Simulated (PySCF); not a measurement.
These compounds are isomers of formula C7H13NOSi.

A. SMILES O(/C(=C\C)C#N)[SiH2]C(C)C
B. `C=C(C)CC(=O)C(=C)[SiH2]N`
C. `CC(C)(C)[C@]([SiH3])(C#N)C=O`
D. `C/N=C/[C@@]1([SiH3])C[C@@H]1C(C)=O`

Spectrum 1. $^{1}$H NMR (400 MHz, computed): δ 10.11 (s, 1H), 4.16 (s, 3H), 1.40 (s, 9H). $^{13}$C{$^{1}$H} NMR (computed): δ 203.3 (CH), 124.3 (C), 53.3 (C), 37.5 (C), 29.5 (CH3).

Spectrum 2. $^{1}$H NMR (400 MHz, computed): δ 6.03 (q, 1H), 5.08 (d, 2H), 2.05 (d, 3H), 1.29 (d, 6H), 0.79 (m, 1H). $^{13}$C{$^{1}$H} NMR (computed): δ 135.3 (CH), 131.6 (C), 120.5 (C), 19.7 (CH3), 18.4 (CH), 14.6 (CH3).

Spectrum 3. $^{1}$H NMR (400 MHz, computed): δ 6.22 (br s, 1H), 5.95 (br s, 1H), 5.30 (br s, 1H), 5.16 (s, 2H), 5.06 (br s, 1H), 3.38 (s, 2H), 2.05 (s, 3H), 0.38 (br s, 2H). $^{13}$C{$^{1}$H} NMR (computed): δ 216.8 (C), 161.0 (C), 150.0 (C), 134.0 (CH2), 120.1 (CH2), 56.3 (CH2), 26.9 (CH3).

Spectrum 4. $^{1}$H NMR (400 MHz, computed): δ 8.25 (s, 1H), 4.30 (s, 3H), 3.59 (s, 3H), 3.04 (m, 1H), 2.41 (s, 3H), 1.53 (m, 1H), 0.99 (m, 1H). $^{13}$C{$^{1}$H} NMR (computed): δ 218.3 (C), 172.1 (CH), 50.7 (CH3), 37.2 (CH2), 36.5 (CH), 32.9 (CH3), 24.0 (C).

[PySCF 2.14: GFN2-xTB structure; σ from GIAO-PBE0/pcSseg-1; gas phase; equivalent nuclei averaged; no relativistic terms; a single conformation]

Chemical shifts δ = σref − σ; $^{1}$H and $^{13}$C against TMS, all at this level. Where no couplings were computed, multiplicities follow the n + 1 count of equivalent neighbours, and m marks all less simple cases (inequivalent or close neighbours, rings, F or P nearby). Shifts are as computed. Against solution values, carbons near 30 ppm lie about +3 ppm off and those near 130 ppm about +5 ppm. Of 1309 compounds with measured shifts, 239 miss one by over three times the rms of a fit or turn the order of signals round; such compounds aren't used in these exercises. OH and NH positions are gas-phase values without hydrogen bonding to other molecules.

Task: Which spectrum belongs to which compound?

Result: 1–C, 2–A, 3–B, 4–D.

- Spectrum 1 (C): 5 $^{13}$C signals; δC 203.3 is an aldehyde carbonyl carbon; δC 124.3 is a nitrile carbon.
- Spectrum 2 (A): 6 $^{13}$C signals; δC 131.6 is an alkene carbon bearing oxygen; δC 120.5 is a nitrile carbon.
- Spectrum 3 (B): 7 $^{13}$C signals; δC 216.8 is a ketone carbonyl carbon; δC 161.0 is an α carbon of a C=C–C=O unit.
- Spectrum 4 (D): 7 $^{13}$C signals; δC 218.3 is a ketone carbonyl carbon; δC 50.7 is a methyl carbon bonded to N.

Run times: 4 timed runs behind this (PBE0/pcSseg-1 NMR shielding; inputs of 23 atoms) needed 88 s to 3.2 min of wall time each, on one thread of various Arm Neoverse and Intel Xeon processors. The hosts were shared with other jobs, which can slow a run.
